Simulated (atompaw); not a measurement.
## thorium: one change to a PAW (atompaw) potential, before and after

* Element: Th
* Generator: atompaw 4.2.0.5
* Type: PAW
* Functional: PBE
* Relativity: scalar-relativistic
* Frozen core: [Xe] 4f14 5d10 6s2
* Valence charge: 10
* Reference configuration: 5f1 6p6 6d1 7s2 7p0
* Partial waves: 7s (bound): rc 3.00 bohr; 7s channel at 1.6 Ry: rc 3.00 bohr; 6p (bound): rc 2.35 bohr; 7p (bound, empty): rc 3.00 bohr; 6d (bound): rc 3.00 bohr; 6d channel at 1.45 Ry: rc 3.00 bohr; 5f (bound): rc 2.05 bohr; 5f channel at 5.2 Ry: rc 3.00 bohr
* Local potential: bessel scheme, radius 2.75 bohr
* Core correction: smooth core density matched at 1.85 bohr
* Augmentation charge: sinc compensation charge, radius 2.40 bohr; PAW radius 3.00 bohr; waves and projectors: custom polynom vanderbiltortho

All-electron outer shells of the reference configuration (PBE, scalar-relativistic, ld1.x):

```tsv
shell	level (eV)	outermost node (bohr)	outermost maximum (bohr)
5d	-86.93	0.44	0.84
6s	-43.33	0.82	1.42
6p	-21.42	0.93	1.69
7s	-4.08	1.84	3.62
6d	-2.37	1.13	2.55
5f	-1.26	0.46	1.18
7p	-1.18	2.33	5.08
```

Change: core [Xe] 4f14 5d10, valence charge 12; reference 5f1 6s2 6p6 6d1 7s2 7p0; waves now 6s (bound): rc 1.90 bohr; 7s (bound): rc 3.00 bohr; 6p (bound): rc 2.20 bohr; 7p (bound): rc 3.00 bohr; 6d (bound): rc 3.00 bohr; 6d channel at 0.65 Ry: rc 3.00 bohr; 5f (bound): rc 3.00 bohr; 5f channel at 1.25 Ry: rc 1.30 bohr; local potential bessel scheme, radius 2.35 bohr; core correction smooth core density matched at 2.25 bohr; augmentation sinc compensation charge, radius 2.65 bohr; PAW radius 3.00 bohr; waves and projectors: custom polynom vanderbiltortho.

Cutoffs: the cutoffs (Ry, on a coarse ladder) from which the occupation-weighted sum of valence levels, in a spherical-Bessel basis at the reference potential, stays within 10 and 1 mRy of its value at 400 Ry; they do not see the model core or the augmentation charge, which bear on the density cutoff.

**Question.** What does the change do?

**Answer.** The potential gets softer (25 Ry and 45 Ry → 15 Ry and 30 Ry); the bound ghost in s disappears; the range in which the d phases agree narrows (upper end at the end of the scan → 3.5); the range in which the f phases agree widens (upper end 1.0 → 4.8). Several settings change at once here, so the effects cannot be laid on one of them.

```tsv
quantity	base	changed
cutoff, loose	25 Ry	15 Ry
cutoff, tight	45 Ry	30 Ry
loose cutoff by channel (10 mRy a level)	s 6 Ry, p 10 Ry, d 8 Ry, f 25 Ry	s 12 Ry, p 10 Ry, d 8 Ry, f 12 Ry
bound ghosts	s	none
s: phases at 3.02 bohr within 0.05 rad from the reference energy up to (Ry; the scan ends near 5)	4.4	4.9
p: phases at 3.02 bohr within 0.05 rad from the reference energy up to (Ry; the scan ends near 5)	to the end of the scan	to the end of the scan
d: phases at 3.02 bohr within 0.05 rad from the reference energy up to (Ry; the scan ends near 5)	to the end of the scan	3.5
f: phases at 3.02 bohr within 0.05 rad from the reference energy up to (Ry; the scan ends near 5)	1.0	4.8
lowest overlap eigenvalue by channel	s 0.27, p 0.69, d 0.96, f 0.73	s 0.13, p 0.56, d 0.97, f 0.50
```

 A true bound ghost makes a file unfit for plane-wave use even where its test errors are small: the radial tests pick states by their node count and pass the ghost by. The cutoffs see the waves, projectors and local potential, not the compensation charge or the core.

Run times: of two timed runs behind this, the shorter took 18 s of wall time and the longer 23 s, on one thread (processor not recorded).
